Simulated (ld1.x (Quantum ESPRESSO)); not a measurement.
## Pseudopotential generation for krypton: PAW, LDA (PZ), scalar-relativistic.

Kr, PAW, made with ld1.x (Quantum ESPRESSO) 7.5 (LDA (PZ), scalar-relativistic). Core [Ne] 3s2, reference 3p6 3d10 4s2 4p6. Waves: 4s (bound): rcut 0.95, rcutus 1.25 bohr; 4s channel at -0.3 Ry: rcut 0.95, rcutus 1.25 bohr; 3p (bound): rcut 0.75, rcutus 0.85 bohr; 4p (bound): rcut 0.75, rcutus 0.85 bohr; 3d (bound): rcut 0.55, rcutus 0.70 bohr; 3d channel at -5.5 Ry: rcut 0.55, rcutus 0.70 bohr. Local part: all-electron potential smoothed inside 0.95 bohr (lloc = -1). Core correction: Bessel-smoothed model core inside 0.40 bohr. Augmentation charge: BG, radius 0.40 bohr.

All-electron outer shells of the reference configuration (LDA (PZ), scalar-relativistic, ld1.x):

```json
{"shell": "2p", "level (eV)": "-1647.77", "outermost node (bohr)": "–", "outermost maximum (bohr)": "0.12"}
{"shell": "3s", "level (eV)": "-263.07", "outermost node (bohr)": "0.22", "outermost maximum (bohr)": "0.47"}
{"shell": "3p", "level (eV)": "-194.91", "outermost node (bohr)": "0.20", "outermost maximum (bohr)": "0.46"}
{"shell": "3d", "level (eV)": "-81.71", "outermost node (bohr)": "–", "outermost maximum (bohr)": "0.41"}
{"shell": "4s", "level (eV)": "-23.22", "outermost node (bohr)": "0.64", "outermost maximum (bohr)": "1.34"}
{"shell": "4p", "level (eV)": "-9.39", "outermost node (bohr)": "0.67", "outermost maximum (bohr)": "1.55"}
```

**Question.** Does this generation succeed?

**Answer.** No. ld1.x (Quantum ESPRESSO) 7.5 stopped with "compute_chi: chi too large beyond r_c": the function χ = (ε − T − V_loc)φ does not vanish beyond the cutoff radius.

The calculation behind this lasted 0.1 s of wall time on one thread (processor not recorded).
